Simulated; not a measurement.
Two structures of CH4BClFN, closed shell, reached by relaxing down either side of one saddle point (PBE0-D4/def2-TZVP). Energies are electronic, without zero-point energy. Basis: def2-TZVPP and def2-QZVPP; cores frozen in the correlated methods. Extrapolation: Hartree–Fock as exp(−7.88 √X), correlation as X^−2.97. First:

B1  (-0.794, -0.975, 0.464)
Cl2  (-1.045, -2.724, 0.389)
N3  (0.237, -0.375, -0.242)
C4  (0.541, 1.038, -0.259)
H5  (0.839, -0.959, -0.797)
F6  (-1.623, -0.256, 1.217)
H7  (1.547, 1.234, 0.123)
H8  (-0.171, 1.567, 0.374)
H9  (0.469, 1.449, -1.269)
(Å)

Second:

B1  (-1.342, -0.140, 1.017)
Cl2  (0.598, -2.605, -0.865)
N3  (-0.389, 0.283, 0.345)
C4  (0.621, 1.006, -0.326)
H5  (0.127, -1.515, -0.332)
F6  (-2.320, -0.640, 1.697)
H7  (1.614, 0.662, -0.023)
H8  (0.549, 2.073, -0.104)
H9  (0.541, 0.876, -1.409)
(Å)

Which bonds change from the first to the second?

CH₄BClFN ([CH3][NH][B]([F])[Cl]) → CH₃BFN ([CH3][N][B][F]) + HCl; bonds formed: Cl2–H5; bonds broken: B1–Cl2, N3–H5.

Give the saddle point's structure and its height above each. (An estimate is asked for; the value comes from the calculation.)

By the calculation: 313.9 kJ/mol above the first and 57.6 kJ/mol above the second (CCSD(T) at an estimated basis limit (MP2 extrapolated from triple and quadruple zeta, plus CCSD(T) − MP2 in triple zeta)).
B1  (-1.036, -0.528, 0.720)
Cl2  (-0.244, -2.779, -0.240)
N3  (-0.065, -0.031, 0.045)
C4  (0.655, 1.146, -0.330)
H5  (0.165, -1.353, -0.337)
F6  (-2.042, -0.829, 1.453)
H7  (1.701, 1.059, -0.028)
H8  (0.236, 2.042, 0.132)
H9  (0.628, 1.273, -1.415)
(Å)

No T1 diagnostic of these runs exceeds 0.013.

Labels in which every atom is bracketed show which atoms are joined, not bond orders.

For scale, one of the runs: CCSD(T)/def2-TZVPP, 222 basis functions (an equivalent command: `dft run in.yaml --threads 4`). Hardware: 4 CPU threads, shared host. Wall time 110 s; peak host memory 3.6 GiB.
